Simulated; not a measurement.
Problem. Species: Cm II. Configuration: [Rn] 5f7 7s2. Calculated with a radial shooting solver on a logarithmic mesh with Libxc functionals: Dirac Kohn-Sham, LDA (Slater exchange, Perdew-Wang correlation), spin-unpolarised, spherical densities, point nucleus; open shells are shared between the two j in proportion to 2j + 1. Some entries of the table are withheld. Estimate them.

| orbital | occ. | eigenvalue (Ry) | r(max) (bohr) | <1/r> (bohr^-1) |
|---|---|---|---|---|
| 1s1/2 | 2 | -9448.755 | 0.007491 | 133.3 |
| 2s1/2 | 2 | -1794.405 | 0.04541 | (1) |
| 2p1/2 | 2 | -1732.403 | 0.03201 | 33.84 |
| 2p3/2 | 4 | -1384.043 | 0.04149 | 23.94 |
| 3s1/2 | 2 | -459.6932 | 0.1285 | 12.29 |
| 3p1/2 | 2 | -431.5689 | 0.1187 | 12.17 |
| 3p3/2 | 4 | -350.4016 | 0.1374 | 9.542 |
| 3d3/2 | 4 | -306.7144 | 0.1052 | (2) |
| 3d5/2 | 6 | -290.6641 | 0.1101 | (3) |
| 4s1/2 | 2 | -120.5737 | 0.2854 | 5.270 |
| 4p1/2 | 2 | (4) | 0.2809 | 5.153 |
| 4p3/2 | 4 | (5) | 0.3169 | 4.247 |
| 4d3/2 | 4 | -66.01180 | 0.3039 | 4.074 |
| 4d5/2 | 6 | -62.09620 | 0.3140 | 3.896 |
| 4f5/2 | 6 | -35.57461 | 0.2640 | (6) |
| 4f7/2 | 8 | -34.51712 | 0.2684 | (7) |
| 5s1/2 | 2 | -27.95298 | 0.5856 | 2.374 |
| 5p1/2 | 2 | -22.81486 | 0.5999 | 2.259 |
| 5p3/2 | 4 | -17.39000 | 0.6731 | 1.917 |
| 5d3/2 | 4 | -9.90883 | 0.7190 | 1.697 |
| 5d5/2 | 6 | -9.10025 | 0.7425 | 1.628 |
| 6s1/2 | 2 | -4.69090 | 1.232 | 0.9995 |
| 6p1/2 | 2 | -3.16692 | 1.337 | 0.8874 |
| 6p3/2 | 4 | -2.27898 | 1.540 | 0.7407 |
| 5f5/2 | 3 | -1.12903 | (8) | 1.110 |
| 5f7/2 | 4 | -1.02548 | (9) | 1.078 |
| 7s1/2 | 2 | -0.79129 | 3.058 | 0.3644 |

Solution. 
(1) 2s1/2 <1/r> (bohr^-1): 33.99
(2) 3d3/2 <1/r> (bohr^-1): 9.449
(3) 3d5/2 <1/r> (bohr^-1): 8.945
(4) 4p1/2 eigenvalue (Ry): -107.7693
(5) 4p3/2 eigenvalue (Ry): -86.13316
(6) 4f5/2 <1/r> (bohr^-1): 3.647
(7) 4f7/2 <1/r> (bohr^-1): 3.580
(8) 5f5/2 r(max) (bohr): 0.9111
(9) 5f7/2 r(max) (bohr): 0.9294

The run behind this took 0.21 s of wall time on one thread (processor not recorded).
